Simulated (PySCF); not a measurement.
How methods differ on the excitation energy of Rn²⁺

Rn²⁺ [Xe] 4f14 5d10 6s2 6p4 (3P) → Rn²⁺ [Xe] 4f14 5d10 6s2 6p3 7s1 (5S), as a difference of total energies. Computed with PySCF 2.14 in aug-cc-pVQZ-DK3 (10s9p7d4f2g, 118 functions), with scalar relativity by spin-free X2C-1e. The calculations carry no spin-orbit coupling.

```
method  excitation energy (cm⁻¹)
   UHF                     98530
PBEsol                    101170
   M06                    104260
```

Spin-orbit coupling is strong in these open shells (close to jj coupling). The scalar numbers leave it out and a first-order estimate fails, so it can dominate the gap to the real levels.

The promoted electron is Rydberg-like, and one or two diffuse shells describe it only roughly, which tends to raise the upper state.
